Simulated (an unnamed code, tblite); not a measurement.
Cost and result up the ladder for Cu(C2H4)(SH) (C₂H₅CuS) (9 atoms). Total charge 0; singlet. Geometry: PBE0-D4/def2-SVP.

```xyz
9

Cu   -0.5592    0.4147   -0.5017
C     0.1983   -0.4575    1.1934
C     0.7572   -1.0443    0.0866
H     0.7086    0.3495    1.7300
H    -0.6704   -0.8974    1.6950
H     0.3539   -1.9723   -0.3326
H     1.7322   -0.7246   -0.2968
S    -1.7325    1.6814   -1.7670
H    -0.7880    2.6506   -1.8067
```

The unnamed code on 4 threads of Arm Neoverse V1 on a shared host; xTB runs through tblite. Times are rough, summed over both states, and most runs start from the orbitals of an earlier one. PBE0-D4/def2-TZVP serves as the yardstick here, not as an exact answer. The other state is a triplet.

The xTB rows come from tblite.

xTB has no spin-polarisation term.

| level | functions | vertical triplet (eV) | difference from PBE0-D4/def2-TZVP (eV) |
| --- | --- | --- | --- |
| PBE0-D4/def2-TZVP (with forces) | 174 | 3.33 | 0.00 |
| PBE-D4/def2-TZVP | 174 | 3.31 | -0.03 |
| r2SCAN-D4/def2-TZVP | 174 | 3.26 | -0.07 |
| GFN1-xTB | 36 | 3.55 | 0.21 |

(1) Estimate how long each takes.

Answers

(1) PBE-D4/def2-TZVP 5.4 s; PBE0-D4/def2-TZVP (with forces) 18 s; r2SCAN-D4/def2-TZVP 20 s. On shared hardware such times vary by a factor of up to 3.
